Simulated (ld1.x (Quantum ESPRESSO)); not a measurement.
Cs (Z = 55): RRKJ pseudisation with revPBE, fully relativistic reference atom.

ld1.x (Quantum ESPRESSO) 7.5 was run on this input:

```
&input
   title='Cs', zed=55., rel=2, dft='REVPBE', iswitch=3,
   config='[Xe] 5d0 6s0.75 6p0.25', rel_dist='average',
   nld=5, rlderiv=4.55, eminld=-2.0, emaxld=5.0, deld=0.02
 /
 &inputp
   pseudotype=2, tm=.false., rho0=0.02, lloc=2,
   nlcc=.true., new_core_ps=.true.,
   file_pseudopw='Cs.UPF', file_wfcaegen='ae.wfc', file_wfcncgen='nc.wfc', file_beta='beta', file_chi='chi'
 /
3
6S  1  0   0.75   0.00  4.20  4.20  0.0
6P  2  1   0.25   0.00  3.85  3.85  0.0
5D  3  2   0.00   0.00  4.20  4.20  0.0
 &test
   configts(1)='5d0 6s0.75 6p0.25'
 /
```

Command:

```bash
ld1.x < Cs.in > Cs.out
```

The program printed (shortened: banner, matrices, multipoles, cross overlaps and the repeated all-electron block are left out):

```
[... start of the log left out ...]
     s(6P/6P) =  1.000000  <r> =   8.0306  <r2> =   74.1575  r(max) =   6.6370
     s(6P/6P) =  1.000000  <r> =   8.3411  <r2> =   79.9049  r(max) =   6.8051

     ------------------------ End of All-electron run ------------------------

     --------------------- Generating NC pseudopotential ---------------------

      Generating local pot.: lloc=2, j= 1.50, matching radius rcloc =   4.2000

      Generating local pot.: lloc=2, j= 2.50, matching radius rcloc =   4.2000

      Computing core charge for nlcc:

       r > 3.88 : true rho core
      Core charge pseudized with two Bessel functions
      Integrated core pseudo-charge :   4.55

     Fully relativistic calculation: |psi|^2

     Wfc 6S LC norm =  0.99998718 SC norm =  0.00001200 missing  0.00000082

     Wfc 6P LC norm =  0.99999421 SC norm =  0.00000558 missing  0.00000021

     Wfc 6P LC norm =  0.99999460 SC norm =  0.00000431 missing  0.00000109
     Message from routine compute phi:
     negative determinant

      ld=   0.103915 f2ae  0.098980 faenor  0.241801
           0        1252        1251   101.25750379210916

 %%%%%%%%%%%%%%%%%%%%%%%%%%%%%%%%%%%%%%%%%%%%%%%%%%%%%%%%%%%%%%%%%%%%%%%%%%%%%%
     Error in routine compute_chi (1):
     n is too large
 %%%%%%%%%%%%%%%%%%%%%%%%%%%%%%%%%%%%%%%%%%%%%%%%%%%%%%%%%%%%%%%%%%%%%%%%%%%%%%

     stopping ...
```

The run stopped because the Bessel-function wave could not be built (negative determinant in compute_phi), and the routine for χ then failed on it.

The run took about 0.17 s on one core of a shared server CPU.
